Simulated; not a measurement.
Species: Dy16+. Configuration: [Kr] 4d10 4f4. All-electron calculation, scalar-relativistic Kohn-Sham, exchange-only LDA, spin-polarised, spherical densities, point nucleus; open shells are filled with parallel spins first (spin-orbit coupling, left out, can overturn this in heavy ions). Program: a radial shooting solver on a logarithmic mesh with Libxc functionals.

Normalised radial functions P(r) = r R(r), r in bohr:

```
   r/bohr * 4s up (the largest magnitude, 1.63, reaches the edge; | marks zero)
 0.002666                             |   *
 0.003883                             |    *
 0.005656                             |     *
 0.008303                             |      *
  0.01209                             |      *
  0.01761                             |   *
  0.02565                             *
  0.03736                       *     |
  0.05441                  *          |
  0.07925                     *       |
   0.1164                             |    *
   0.1695                             |               *
   0.2468                             |      *
   0.3595           *                 |
   0.5236  *                          |
   0.7625               *             |
    1.111                          *  |
     1.63                             *
```

4s up: eigenvalue -743.40 eV, 3 radial nodes at r = 0.0256, 0.102, 0.276 bohr, <r> = 0.520 bohr, 90 % of the charge inside 0.743 bohr.

The calculation behind this took 0.23 s of wall time on one thread (processor not recorded).
